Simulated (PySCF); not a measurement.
All of these have the formula C6H9OP. The calculation used TDDFT CAM-B3LYP/def2-SVPD, vertical, gas phase, core orbitals frozen in the response in PySCF 2.14.0, density-fitted response routines. Geometries: GFN2-xTB; one conformer of each isolated species. Triplets are in the Tamm–Dancoff approximation. 'Strongest' means the level of largest summed f among the lowest 8 singlets; it needn't be the same kind of state in each.

Question: Rank by computed HOMO energy, lowest first.
A. `CP1(=O)C=CCC=C1`
B. `C([P@H](C1CCC1)=O)#C`
C. `C=CC1=C[P@@H](=O)CC1`
D. `O=C=PC1CCCC1`
E. `C=C/C=P/CC(C)=O`
F. `C#CP(C)CC(C)=O`

Answer: B (-9.19 eV), A (-8.97 eV), C (-8.61 eV), F (-7.98 eV), E (-7.79 eV), D (-7.66 eV).

| SMILES | HOMO (eV) | first f ≥ 0.01 (nm) | gap (eV) | f (S1) | LUMO (eV) | strongest (eV) | S1 mainly |
| --- | --- | --- | --- | --- | --- | --- | --- |
| C#C[P@@H](=O)C1CCC1 | -9.19 | 180 | 9.80 | 0.000 | 0.61 | 6.88 | H-2→L (34%) |
| CP1(=O)C=CCC=C1 | -8.97 | 184 | 9.22 | 0.007 | 0.26 | 7.53 | H→L (86%) |
| C=CC1=C[P@@H](=O)CC1 | -8.61 | 229 | 7.99 | 0.325 | -0.61 | 5.41 | H→L (78%) |
| C#CP(C)CC(C)=O | -7.98 | 226 | 8.40 | 0.001 | 0.42 | 7.13 | H-1→L (55%) |
| C=C/C=P/CC(C)=O | -7.79 | 300 | 6.58 | 0.117 | -1.21 | 4.44 | H-1→L (44%) |
| O=C=PC1CCCC1 | -7.66 | 202 | 6.98 | 0.001 | -0.69 | 6.53 | H→L (98%) |

H and L stand for HOMO and LUMO.

- `C#C[P@@H](=O)C1CCC1`: Löwdin shares by element: HOMO oxygen 48%, phosphorus 15%, carbon 13% or more, hydrogen 4% or more (atoms not listed hold the other 19%); LUMO carbon 55% or more, phosphorus 17%, oxygen 8% (atoms not listed hold the other 21%).
- `CP1(=O)C=CCC=C1`: Löwdin shares by element: HOMO (one of a set within 0.03 eV) oxygen 54%, carbon 19% or more, phosphorus 13%; LUMO carbon 56% or more (atoms not listed hold the other 44%).
- `C=CC1=C[P@@H](=O)CC1`: Löwdin shares by element: HOMO carbon 72% or more (atoms not listed hold the other 28%); LUMO carbon 75% or more (atoms not listed hold the other 25%).
- `C#CP(C)CC(C)=O`: Löwdin shares by element: HOMO phosphorus 44%, carbon 38% or more (atoms not listed hold the other 18%); LUMO carbon 51% or more, oxygen 31% (atoms not listed hold the other 18%).
- `C=C/C=P/CC(C)=O`: Löwdin shares by element: HOMO carbon 55% or more, phosphorus 26% (atoms not listed hold the other 19%); LUMO carbon 46% or more, phosphorus 34% (atoms not listed hold the other 20%).
- `O=C=PC1CCCC1`: Löwdin shares by element: HOMO phosphorus 44%, carbon 31% or more, oxygen 16%; LUMO carbon 44% or more, oxygen 27%, phosphorus 21%.

Cost: 6 timed runs behind this (TDDFT CAM-B3LYP/def2-SVPD; inputs of 17 atoms) took 58 s to 3.6 min of wall time each (median 67 s), on one thread of Arm Neoverse V1 or Arm Neoverse V2 (where recorded). Some hosts were shared, so the times are rough.
